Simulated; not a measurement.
Reactions of `[CH3][Mo]([CH3])(=[O])=[S]`.

Computed with an electronic-structure code on PBE0-D4/def2-TZVP structures; ΔE is electronic, products minus reactants. CCSD(T)/CBS is the MP2 limit (def2-TZVPP, def2-QZVPP) plus CCSD(T) − MP2 in def2-TZVPP, frozen cores. This one scheme is used for every species. def2 core potentials past Kr. For Ge, Mo outer-core shells are correlated without core-valence functions, which leaves a few kJ/mol of doubt a bond. Scalar relativity is left out up to krypton. One conformer a species, not always the lowest.

| reaction | MP2/CBS(def2) (kJ/mol) | CCSD(T)/CBS(def2) (kJ/mol) |
| --- | --- | --- |
| `[CH3][Mo]([CH3])(=[O])=[S]` + NH₃ → `[CH3][Mo]([NH2])(=[O])=[S]` + CH₄ | -104 | -102 |
| `[CH3][Mo]([CH3])(=[O])=[S]` + HCl → `[CH3][Mo](=[O])(=[S])[Cl]` + CH₄ | -177 | -157 |
| `[CH3][Mo]([CH3])(=[O])=[S]` + `F[SiH2][GeH3]` → `[CH3][Mo](=[O])([F])=[S]` + `C[SiH2][GeH3]` | -9 | -13 |
| `[CH3][Mo]([CH3])(=[O])=[S]` + `N[Si]S` → `[CH3][Mo]([NH2])(=[O])=[S]` + `C[Si]S` | 9 | 7 |
| `[CH3][Mo]([CH3])(=[O])=[S]` + `OBS[SiH3]` → `[CH3][Mo](=[O])([OH])=[S]` + `CBS[SiH3]` | -3 | -4 |
| `[CH3][Mo]([CH3])(=[O])=[S]` + H–F → `[CH3][Mo](=[O])([F])=[S]` + CH₄ | -133 | -138 |
| `[CH3][Mo]([CH3])(=[O])=[S]` + H₂O → `[CH3][Mo](=[O])([OH])=[S]` + CH₄ | -117 | -119 |

Largest T1 diagnostic: 0.026, for `[CH3][Mo]([CH3])(=[O])=[S]`, so its coupled-cluster energy is less sure.

Wall times of runs on species here (2 to 11 atoms): PBE0-D4/def2-TZVPP single point (16 runs), 0.15 to 6 s each on 2 to 4 threads; PBE0-D4/def2-TZVP vibrational analysis (16 runs), 0.8 s to 3.5 min each on 2 to 4 threads, plus one NVIDIA H100 GPU for one of the runs. They ran on various AMD EPYC, Arm Neoverse and Intel Xeon processors (where recorded). Some hosts and some GPUs were shared, so the times are rough. The program was a development build.
